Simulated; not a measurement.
C₁₀H₂F₁₂MoO₆⁺, that is cis-MoO2(hfac)2 with one electron fewer. Total charge 1; doublet. Geometry r2SCAN-D4/def2-SVP; atoms count from 1.

```xyz
31

Mo    1.613   -1.380    0.086
O     2.457   -2.009   -1.215
O     2.281   -2.084    1.448
O     0.201   -0.241   -1.243
C    -1.021   -0.346   -1.482
C    -1.673    0.896   -2.123
F    -1.219    1.046   -3.358
F    -1.323    1.962   -1.393
F    -2.996    0.788   -2.139
C    -1.798   -1.491   -1.159
C    -1.210   -2.577   -0.465
C    -2.014   -3.873   -0.212
F    -1.378   -4.883   -0.786
F    -3.237   -3.764   -0.722
F    -2.093   -4.072    1.096
O    -0.037   -2.604    0.000
H    -2.853   -1.540   -1.438
O     2.574    0.423    0.140
C     2.348    1.602    0.540
C     3.528    2.572    0.311
F     3.788    2.622   -0.989
F     4.585    2.117    0.966
F     3.217    3.789    0.750
C     1.151    2.054    1.137
C     0.113    1.134    1.429
C    -1.254    1.621    1.951
F    -1.445    1.175    3.182
F    -2.197    1.108    1.147
F    -1.334    2.944    1.932
O     0.197   -0.103    1.250
H     1.029    3.115    1.363
```

In the def2 sets Mo takes a core potential; there is no spin–orbit coupling. Single mean-field runs in def2-TZVP are fitted with def2-universal-jkfit. The name describes the singlet; other states may take another shape.

Question: Estimate the Mulliken populations of the heavy atoms from the PBE0/def2-TZVP orbitals of the program.

Answer: 
| atom | charge (e) | spin (α − β) | d electrons |
| --- | --- | --- | --- |
| Mo1 | 1.45 | -0.04 | 3.65 |
| O2 | -0.37 | 0.02 | – |
| O3 | -0.37 | 0.01 | – |
| O4 | -0.33 | 0.18 | – |
| C5 | 0.35 | -0.09 | – |
| C6 | 0.46 | 0.00 | – |
| F7 | -0.10 | 0.00 | – |
| F8 | -0.14 | 0.00 | – |
| F9 | -0.12 | 0.00 | – |
| C10 | -0.31 | 0.38 | – |
| C11 | 0.37 | -0.02 | – |
| C12 | 0.45 | 0.00 | – |
| F13 | -0.10 | 0.00 | – |
| F14 | -0.12 | 0.00 | – |
| F15 | -0.11 | 0.00 | – |
| O16 | -0.35 | 0.13 | – |
| O18 | -0.37 | 0.10 | – |
| C19 | 0.37 | -0.02 | – |
| C20 | 0.45 | 0.00 | – |
| F21 | -0.11 | 0.00 | – |
| F22 | -0.11 | 0.00 | – |
| F23 | -0.12 | 0.00 | – |
| C24 | -0.33 | 0.29 | – |
| C25 | 0.35 | -0.07 | – |
| C26 | 0.46 | 0.00 | – |
| F27 | -0.10 | 0.00 | – |
| F28 | -0.14 | 0.00 | – |
| F29 | -0.12 | 0.00 | – |
| O30 | -0.36 | 0.15 | – |
Mulliken values depend strongly on the basis.

Question: Where does the spin sit?

Answer: Summed by element: Mo -0.04, O 0.59, C 0.48, F 0.00, H -0.03, of 1 unpaired in all. Largest on single atoms: C10 0.38, C24 0.29, O4 0.18.

Question: And the Mayer bond orders between heavy atoms (over 0.3)?

Answer: Mo1–O2 2.10 (1.67 Å); Mo1–O3 2.10 (1.67 Å); Mo1–O4 0.35 (2.25 Å); Mo1–O16 0.52 (2.06 Å); Mo1–O18 0.55 (2.04 Å); Mo1–O30 0.37 (2.23 Å); O4–C5 1.49 (1.25 Å); C5–C6 0.99 (1.54 Å); C5–C10 1.23 (1.42 Å); C6–F7 1.19 (1.32 Å); C6–F8 1.13 (1.34 Å); C6–F9 1.17 (1.33 Å); C10–C11 1.25 (1.42 Å); C11–C12 0.99 (1.55 Å); C11–O16 1.45 (1.26 Å); C12–F13 1.18 (1.32 Å); C12–F14 1.16 (1.33 Å); C12–F15 1.18 (1.33 Å); O18–C19 1.41 (1.26 Å); C19–C20 0.99 (1.54 Å); C19–C24 1.28 (1.41 Å); C20–F21 1.18 (1.33 Å); C20–F22 1.18 (1.32 Å); C20–F23 1.16 (1.33 Å); C24–C25 1.25 (1.42 Å); C25–C26 0.99 (1.54 Å); C25–O30 1.46 (1.25 Å); C26–F27 1.19 (1.32 Å); C26–F28 1.12 (1.34 Å); C26–F29 1.17 (1.33 Å).
